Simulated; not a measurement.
Input (CCSD(T)/aug-cc-pVDZ):

Input:
```yaml
crystal:
  periodic: [false, false, false]
  atoms:
    - {symbol: O, position_ang: [-1.26086241, -0.78307349, -0.05683635]}
    - {symbol: B, position_ang: [-0.17650904, -0.10962302, -0.00795656]}
    - {symbol: O, position_ang: [-0.11286221, 1.35319323, 0.00031994]}
    - {symbol: O, position_ang: [1.16142137, -0.70197318, 0.04694635]}
    - {symbol: H, position_ang: [0.74460991, 1.66252637, 0.30457658]}
    - {symbol: H, position_ang: [1.83636129, -0.05958372, -0.18823320]}
basis:
  gaussian:
    orbitals: aug-cc-pVDZ
total_charge: -1
magnetization: {spin_polarized: false}
correlation: {method: ccsd_t, electrons: outside_noble_gas}
output: {forces: true}
```

Output:

```
WARN dft: RAYON_NUM_THREADS=1 ignored (pool sized by the plan → 1); use --threads N
Functional definition: HF
integrals: 0.17 GiB planned
1053 factors; integrals over basis functions are off by at most 6.5e-4 eV
mean field: 0.32 GiB planned
mean field evaluation 1: about -6816.4083 eV, gradient 3.9e1 eV
mean field evaluation 2: about -6816.4091 eV, gradient 3.9e1 eV
mean field evaluation 4: about -6819.7278 eV, gradient 3.9e0 eV
mean field evaluation 8: about -6819.7771 eV, gradient 1.6e-1 eV
mean field evaluation 16: about -6819.7691 eV, gradient 1.4e0 eV
mean field -6819.77723360 eV, -250.6221907239 hartree, gradient 1.3e-6 eV, S^2 0.000000; 0 other end points of the search recorded, 0 dependent functions left out
4 core orbitals not correlated
reference -6819.77723360 eV, -250.6221907239 hartree; 12, 12 occupied and 94, 94 virtual orbitals, 1053 factors
densities: 0.80 GiB planned
second order -19.15526588 eV of doubles, -0.00000000 eV of singles
coupled cluster: 0.54 GiB planned
cycle   1  -18.77790263 eV  change    3.8e-1 eV  update   1.2e-1
cycle   2  -19.23985239 eV  change   -4.6e-1 eV  update   3.6e-2
cycle   3  -19.36713399 eV  change   -1.3e-1 eV  update   2.1e-2
cycle   4  -19.37001503 eV  change   -2.9e-3 eV  update   6.0e-3
cycle   5  -19.36196591 eV  change    8.0e-3 eV  update   3.1e-3
cycle   6  -19.36176571 eV  change    2.0e-4 eV  update   1.2e-3
cycle   7  -19.36253425 eV  change   -7.7e-4 eV  update   6.2e-4
cycle   8  -19.36249318 eV  change    4.1e-5 eV  update   2.9e-4
cycle   9  -19.36232308 eV  change    1.7e-4 eV  update   1.1e-4
cycle  10  -19.36237586 eV  change   -5.3e-5 eV  update   4.5e-5
cycle  11  -19.36236374 eV  change    1.2e-5 eV  update   2.0e-5
cycle  12  -19.36234712 eV  change    1.7e-5 eV  update   7.1e-6
perturbative correction -0.62744660 eV, -0.0230582371 hartree
the calculation of the forces begins
Total energy: -6839.76702732 eV, -251.3568020932 hartree
Atom 0 at    -1.260862    -0.783073    -0.056836 Å, force    -1.000553    -0.621405    -0.045102 eV/Å
Atom 1 at    -0.176509    -0.109623    -0.007957 Å, force     0.544205     0.337985     0.024531 eV/Å
Atom 2 at    -0.112862     1.353193     0.000320 Å, force    -0.214998     0.507860    -0.054961 eV/Å
Atom 3 at     1.161421    -0.701973     0.046946 Å, force     0.356143    -0.420200     0.061323 eV/Å
Atom 4 at     0.744610     1.662526     0.304577 Å, force     0.194685     0.035346     0.046030 eV/Å
Atom 5 at     1.836361    -0.059584    -0.188233 Å, force     0.120518     0.160415    -0.031822 eV/Å
Dipole moment:     1.006066     0.624829     0.045351 e Å
```
